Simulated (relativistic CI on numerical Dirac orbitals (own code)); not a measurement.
## Calculated levels, Fr6+

Calculated at this level of theory: Dirac-Coulomb-Breit CI, orbitals from a KLI potential per configuration, a model potential for QED, unscaled Slater integrals (own radial code, finite nucleus).

Configuration list (outside the closed core [Xe] 4f14): 5d10 6s2 6p, 5d10 6s 6p2, 5d10 6s2 6d, 5d10 6p3, 5d10 6s2 5f, 5d10 6s 6p 6d, 5d10 6s2 6f, 5d10 6s2 7s, 5d10 6s2 7p, 5d10 6s2 6g, 5d10 6s 6p 6f, 5d10 6s 6p 5f, 5d10 6s2 7d, 5d10 6s 5f2, 5d10 6p2 5f, 5d10 6s2 8s, 5d10 6s 6p 6g, 5d9 6s2 6p 5f, 5d10 6s 6p 7s, 5d10 6p2 6d, 5d10 6s2 5g, 5d10 6s2 8p, 5d10 6s 6d2, 5d10 6s 6p 7p, 5d10 6s2 8d, 5d9 6s2 6p2, 5d9 6s2 6p 5g, 5d10 6p 5f 6d, 5d10 6p2 6f, 5d10 6s 5f 6f, 5d10 6p 5f2, 5d10 5f2 6d, 5d10 5f3, 5d10 5f2 6f, 5d10 5f2 7s, 5d10 6p 6d2, 5d10 6d3, 5d10 5f 6d2, 5d10 6d2 6f, 5d10 6d2 7s, 5d10 6s 5f 6d, 5d10 6p 6f2, 5d10 6d 6f2, 5d10 5f 6f2, 5d10 6f3, 5d10 6f2 7s. Double excitations out of closed p, d and f shells are left out; levels of such configurations are missing from the list, as are those of other unlisted configurations, and high levels can miss mixing partners. These lack a partner that the ground configuration has and come out too high: 5d9 6s2 6p 5f, 5d9 6s2 6p2, 5d9 6s2 6p 5g, 5d10 6s2 7p, 5d10 6s2 6g.

The lowest level is 5d10 6s2 6p 2P°_1/2, with 99 % of that term; Hund's rules for 5d10 6s2 6p give 2P° with J = 1/2, in agreement.

```
No.  Configuration  Term     J   E (eV)   %    Next component (%)  jj configuration (%)
  1    5d10 6s2 6p   2P°   1/2   0.0000  99        1 5d10 6p3 2P°            6p1/2 (99)
  2    5d10 6s2 6p   2P°   3/2   6.6099  98        1 5d10 6p3 2P°            6p3/2 (98)
  3    5d10 6s 6p2    4P   1/2  13.6522  76                 17 2S       6s 6p1/2^2 (87)
  4    5d10 6s 6p2    4P   3/2  18.2189  94                  4 2D   6s 6p1/2 6p3/2 (97)
  5    5d10 6s 6p2    4P   5/2  19.7222  55                 41 2D   6s 6p1/2 6p3/2 (91)
  6    5d10 6s 6p2    2D   3/2  21.7559  71                 16 2P   6s 6p1/2 6p3/2 (84)
  7    5d10 6s 6p2    2P   1/2  22.9759  72                 15 4P   6s 6p1/2 6p3/2 (83)
  8    5d10 6s2 5f   2F°   5/2  25.2258  98     1 5d10 6p2 5f 2F°            5f5/2 (98)
  9    5d10 6s2 5f   2F°   7/2  25.3978  98     1 5d10 6p2 5f 2F°            5f7/2 (98)
 10    5d10 6s 6p2    4P   5/2  25.6073  40                 37 2D       6s 6p3/2^2 (75)
 11    5d10 6s2 6d    2D   3/2  27.3052  81     13 5d10 6s 6p2 2P            6d3/2 (81)
 12    5d10 6s2 6d    2D   5/2  28.9305  72     17 5d10 6s 6p2 2D            6d5/2 (72)
 13    5d10 6s 6p2    2S   1/2  29.8957  68                 18 2P       6s 6p3/2^2 (90)
 14    5d10 6s 6p2    2P   3/2  30.1882  66                 20 2D       6s 6p3/2^2 (84)
 15    5d10 6s2 7s    2S   1/2  32.8142  96      2 5d10 6s 6p2 2S               7s (96)
 16  5d10 6s 6p 5f    4G   5/2  36.9532  70                 15 4F   6s 6p1/2 5f5/2 (97)
 17       5d10 6p3   2D°   3/2  37.3426  27                27 2P°            6p3/2 (69)
 18  5d10 6s 6p 5f    4G   7/2  37.4406  41                 38 4F   6s 6p1/2 5f7/2 (75)
 19  5d10 6s 6p 5f    2F   7/2  38.2146  37                 29 4D   6s 6p1/2 5f5/2 (56)
 20  5d10 6s 6p 5f    4F   5/2  38.4804  42                 26 4D   6s 6p1/2 5f7/2 (52)
 21  5d10 6s 6p 5f    4G   9/2  38.5340  44                 40 4F   6s 6p1/2 5f7/2 (88)
 22  5d10 6s 6p 5f    4F   3/2  38.6376  75                 12 2D   6s 6p1/2 5f5/2 (83)
 23    5d10 6s2 7p   2P°   1/2  38.7435  98   1 5d10 6s 6p 7s 2P°            7p1/2 (98)
 24  5d10 6s 6p 6d   4F°   3/2  39.2163  80                 7 2D°   6s 6p1/2 6d3/2 (85)
 25  5d10 6s 6p 5f    2F   5/2  39.8974  47                 34 2D   6s 6p1/2 5f5/2 (53)
 26  5d10 6s 6p 6d   4F°   5/2  39.9245  55                23 2D°   6s 6p1/2 6d3/2 (79)
 27  5d10 6s 6p 5f    2G   7/2  39.9594  57                 22 2F   6s 6p1/2 5f7/2 (77)
 28  5d10 6s 6p 6d   2D°   5/2  40.7725  21                21 4F°   6s 6p1/2 6d5/2 (80)
 29    5d10 6s2 7p   2P°   3/2  41.0114  94   2 5d10 6s 6p 7s 2P°            7p3/2 (94)
 30  5d10 6s 6p 6d   4F°   7/2  41.8237  67                21 4D°   6s 6p1/2 6d5/2 (82)
 31       5d10 6p3   4S°   3/2  41.8614  48  26 5d10 6s 6p 6d 2D°    6p1/2 6p3/2^2 (53)
 32  5d10 6s 6p 6d   4D°   3/2  41.9486  48                28 4P°   6s 6p1/2 6d3/2 (72)
 33  5d10 6s 6p 6d   4D°   1/2  42.0892  75                15 2P°   6s 6p1/2 6d3/2 (87)
 34  5d10 6s 6p 6d   4P°   5/2  42.4479  40                14 4D°   6s 6p1/2 6d5/2 (78)
 35  5d10 6s 6p 5f    4F   9/2  43.5959  52                 47 4G   6s 6p3/2 5f7/2 (66)
 36  5d10 6s 6p 5f    4F   7/2  43.7065  52                 22 4G   6s 6p3/2 5f5/2 (81)
 37  5d10 6s 6p 5f    4G  11/2  43.8386  99                         6s 6p3/2 5f7/2 (99)
 38  5d10 6s 6p 5f    4D   5/2  44.0707  48                 38 4F   6s 6p3/2 5f5/2 (89)
 39  5d10 6s 6p 5f    4D   3/2  44.4598  82                 16 4F   6s 6p3/2 5f5/2 (93)
 40  5d10 6s 6p 6d   2F°   5/2  44.4864  57       38 5d10 6p3 2D°    6p1/2 6p3/2^2 (38)
 41  5d10 6s 6p 5f    2F   7/2  44.6095  46                 24 2G   6s 6p3/2 5f7/2 (82)
 42  5d10 6s 6p 5f    4D   1/2  44.6968  99                         6s 6p3/2 5f5/2 (99)
 43       5d10 6p3   2P°   1/2  45.0016  47  23 5d10 6s 6p 7s 4P°    6p1/2 6p3/2^2 (47)
 44  5d10 6s 6p 5f    2D   5/2  45.2848  40                 36 2F   6s 6p3/2 5f7/2 (80)
 45  5d10 6s 6p 7s   4P°   1/2  45.4910  67       23 5d10 6p3 2P°      6s 6p1/2 7s (69)
```

Energies count from the lowest computed level; ° marks odd parity. Filled j subshells are mostly left out of the jj labels.

The mean weight of the leading LS term, summed over parents, in these 45 levels is 65 %, and that of the leading jj configuration (from the same eigenvectors) 81 %, so jj coupling describes them better and the LS labels are nominal.

At this charge configurations can still be misplaced by up to about 7 % of their energy. Levels and lines within the n = 5 or 6 shells can be off by up to 10 % or somewhat more, and those that change n by about 2 %, since core polarisation is missing. Levels that differ in their count of f electrons can be misplaced by several ten thousand cm⁻¹, since the correlation energy of f electrons is missing or only estimated; rates across such gaps can be off by orders of magnitude.

LS names give the leading component of a level, which can be under half, so a name can repeat, a term be missing and a line seem to break the LS rules.

Cost: the run behind this needed 6.4 s of wall time on one thread of AMD EPYC 7R43 (Zen 3). The host was shared with other jobs.
